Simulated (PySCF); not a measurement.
The aim was a calculation of C₂H₆N (SMILES [CH2-]NC), charge -1, singlet, geometry from GFN2-xTB with DF-MP2/cc-pVDZ in PySCF.

PySCF was given this input:
```python
from pyscf import gto, scf, mp

mol = gto.Mole()
mol.atom = '''
    C     0.068388   -0.343447    1.280013
    N    -0.020316    0.577285    0.030283
    C    -0.014644   -0.232449   -1.156616
    H     0.074469    0.429802    2.123582
    H    -1.001283   -0.749206    1.345617
    H     0.851123    1.116069    0.047208
    H     0.820505   -0.966737   -1.224493
    H     0.018715    0.396171   -2.064198
    H    -0.943784   -0.811711   -1.180078
'''
mol.basis = 'cc-pvdz'
mol.charge = -1
mol.spin = 0
mol.verbose = 4
mol.build()

mf = scf.RHF(mol)
mf = mf.density_fit(auxbasis='def2-universal-jkfit')
mf.kernel()

pt = mp.MP2(mf, frozen=[1, 2, 3])
pt.kernel()
print('E(MP2) = %.10f' % pt.e_tot)
```

What the program printed (banner, timings and long lists left out):

```
PySCF version 2.14.0

[INPUT] verbose = 4
[INPUT] num. atoms = 9
[INPUT] num. electrons = 26
[INPUT] charge = -1
[INPUT] spin (= nelec alpha-beta = 2S) = 0
[INPUT] symmetry False subgroup None
[INPUT] Mole.unit = angstrom
[INPUT] Symbol           X                Y                Z      unit          X                Y                Z       unit  Magmom
[INPUT]  1 C      0.068388000000  -0.343447000000   1.280013000000 AA    0.129234590207  -0.649020768303   2.418874005883 Bohr   0.0
[INPUT]  2 N     -0.020316000000   0.577285000000   0.030283000000 AA   -0.038391675947   1.090910545820   0.057226576230 Bohr   0.0
[INPUT]  3 C     -0.014644000000  -0.232449000000  -1.156616000000 AA   -0.027673149368  -0.439264947929  -2.185687471290 Bohr   0.0
[INPUT]  4 H      0.074469000000   0.429802000000   2.123582000000 AA    0.140726014770   0.812208067790   4.012988383056 Bohr   0.0
[INPUT]  5 H     -1.001283000000  -0.749206000000   1.345617000000 AA   -1.892150643183  -1.415794150881   2.542847598559 Bohr   0.0
[INPUT]  6 H      0.851123000000   1.116069000000   0.047208000000 AA    1.608389368318   2.109064746117   0.089210190888 Bohr   0.0
[INPUT]  7 H      0.820505000000  -0.966737000000  -1.224493000000 AA    1.550529733836  -1.826868164484  -2.313956411447 Bohr   0.0
[INPUT]  8 H      0.018715000000   0.396171000000  -2.064198000000 AA    0.035366224421   0.748654688495  -3.900768886875 Bohr   0.0
[INPUT]  9 H     -0.943784000000  -0.811711000000  -1.180078000000 AA   -1.783493280747  -1.533911482297  -2.230024225624 Bohr   0.0

nuclear repulsion = 75.8101513173345
number of shells = 33
number of NR pGTOs = 120
number of NR cGTOs = 72
basis = cc-pvdz
ecp = {}

******** <class 'pyscf.df.df_jk.DFRHF'> ********
method = DFRHF
initial guess = minao
damping factor = 0
level_shift factor = 0
DIIS = <class 'pyscf.scf.diis.CDIIS'>
diis_start_cycle = 1
diis_space = 8
diis_damp = 0
SCF conv_tol = 1e-09
SCF conv_tol_grad = None
SCF max_cycles = 50
direct_scf = False
Set gradient conv threshold to 3.16228e-05
Initial guess from minao.
******** <class 'pyscf.df.df.DF'> ********
auxbasis = def2-universal-jkfit
init E= -133.605651062168
  HOMO = -0.127609792234035  LUMO = 0.127458364794136  gap/eV = 6.94076
cycle= 1 E= -133.489704614075  delta_E= 0.116  |g|= 0.373  |ddm|=  2.6
  HOMO = 0.0518633077085253  LUMO = 0.356363810696684  gap/eV = 8.28588
cycle= 2 E= -133.529140687682  delta_E= -0.0394  |g|= 0.152  |ddm|= 0.58
  HOMO = -0.0126405657058286  LUMO = 0.363940219230298  gap/eV = 10.24729
cycle= 3 E= -133.535489444986  delta_E= -0.00635  |g|= 0.043  |ddm|= 0.204
  HOMO = -0.00912157700752214  LUMO = 0.366351118676205  gap/eV = 10.21713
cycle= 4 E= -133.536238979799  delta_E= -0.00075  |g|= 0.00948  |ddm|= 0.0744
  HOMO = -0.00899715419423952  LUMO = 0.366239513956925  gap/eV = 10.21071
cycle= 5 E= -133.536308612575  delta_E= -6.96e-05  |g|= 0.0045  |ddm|= 0.0373
  HOMO = -0.00945442501906779  LUMO = 0.366380433702884  gap/eV = 10.22699
cycle= 6 E= -133.53632574754  delta_E= -1.71e-05  |g|= 0.00168  |ddm|= 0.0211
  HOMO = -0.00953027895004643  LUMO = 0.36644513615037  gap/eV = 10.23081
cycle= 7 E= -133.536329907316  delta_E= -4.16e-06  |g|= 0.000464  |ddm|= 0.0143
  HOMO = -0.00957228502168084  LUMO = 0.366473780923492  gap/eV = 10.23273
cycle= 8 E= -133.536330263209  delta_E= -3.56e-07  |g|= 0.000141  |ddm|= 0.00436
  HOMO = -0.0095643832370409  LUMO = 0.366471395171166  gap/eV = 10.23245
cycle= 9 E= -133.536330290959  delta_E= -2.78e-08  |g|= 4.52e-05  |ddm|= 0.00105
  HOMO = -0.00955770058959216  LUMO = 0.366475050913883  gap/eV = 10.23237
cycle= 10 E= -133.536330293407  delta_E= -2.45e-09  |g|= 1.47e-05  |ddm|= 0.000295
  HOMO = -0.0095574950298305  LUMO = 0.366473840042161  gap/eV = 10.23233
cycle= 11 E= -133.536330293615  delta_E= -2.08e-10  |g|= 4.92e-06  |ddm|= 7.52e-05
  HOMO = -0.00955742886821875  LUMO = 0.366474163057872  gap/eV = 10.23234
Extra cycle  E= -133.536330293636  delta_E= -2.07e-11  |g|= 2.41e-06  |ddm|= 1.73e-05
converged SCF energy = -133.536330293636

******** <class 'pyscf.mp.dfmp2.DFRMP2'> ********
nocc = 10, nmo = 69
frozen orbitals [1, 2, 3]
E(DFRMP2) = -133.955468430576  E_corr = -0.419138136940169
E(SCS-DFRMP2) = -133.952506716786  E_corr = -0.416176423150221
E_corr(same-spin) = -0.100141547513056
E_corr(oppo-spin) = -0.318996589427113
E(MP2) = -133.9554684306
```

**Question.** Why isn't this the intended calculation, and what should change?

**Answer.** The frozen orbitals were listed from 1, but PySCF counts from 0. The run ends without an error, but with the wrong result: -133.95547 Eh against -134.01173 Eh for the correct input (35.30 kcal/mol). Signs: MP2 correlation energy -0.4191 Eh in place of -0.4754 Eh. Mend: frozen=3.
```diff
-pt = mp.MP2(mf, frozen=[1, 2, 3])
+pt = mp.MP2(mf, frozen=3)
 pt.kernel()
```
